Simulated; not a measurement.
Consider the formal exchange of groups at a C–Zn bond: `[CH3][Zn][CH2]C=O` + `C#[C][GaH2]` → `C#[C][GaH][CH3]` + `O=C[CH2][ZnH]`.

Gas-phase electronic energies from the program, PBE0-D4/def2-TZVP geometries. CCSD(T)/CBS is the MP2 limit (def2-TZVPP, def2-QZVPP) plus CCSD(T) − MP2 in def2-TZVPP, frozen cores. DFT in def2-TZVPP. B3LYP here is the variant with VWN-RPA as its local correlation; programs differ in this. For Ga outer-core shells are correlated without core-valence functions, which leaves a few kJ/mol of doubt a bond. Scalar relativity is left out up to krypton. One conformer a species, not always the lowest.

(1) Is it downhill or uphill in electronic energy at CCSD(T)/CBS, and by how much? (Estimate.)

(2) What do these levels give: PBE-D4, r2SCAN-D4, B3LYP-D4, B2PLYP, HF/def2-TZVPP, MP2/def2-TZVPP, SCS-MP2/def2-TZVPP, CCSD/def2-TZVPP, HF/def2-QZVPP, MP2/def2-QZVPP, SCS-MP2/def2-QZVPP, MP2/CBS(def2)? (Estimate.)

Largest T1 diagnostic among the species: 0.016.

Answers

(1) Computed: Downhill: ΔE = -6.6 kJ/mol.

(2) Computed: PBE-D4 -4.8, r2SCAN-D4 -5.5, B3LYP-D4 -6.8, B2PLYP -4.8, HF/def2-TZVPP -10.9, MP2/def2-TZVPP -5.0, SCS-MP2/def2-TZVPP -6.1, CCSD/def2-TZVPP -8.4, HF/def2-QZVPP -9.9, MP2/def2-QZVPP -4.1, SCS-MP2/def2-QZVPP -5.1, MP2/CBS(def2) -4.0 kJ/mol.

In def2-TZVPP, CCSD(T) changes the Hartree–Fock value by +3.4 kJ/mol (the triples alone add +0.8 kJ/mol) and MP2 by +6.0 kJ/mol.

Wall times of runs on species here (6 to 11 atoms): PBE-D4/def2-TZVPP single point (4 runs), 0.85 to 1.9 s each on 2 to 4 threads, plus one NVIDIA H100 GPU for one of the runs; PBE0-D4/def2-TZVP vibrational analysis (2 runs), 25 s to 1.7 min each on 4 threads. They ran on various AMD EPYC and Arm Neoverse processors (where recorded). Some hosts and some GPUs were shared, so the times are rough. The program was a development build.
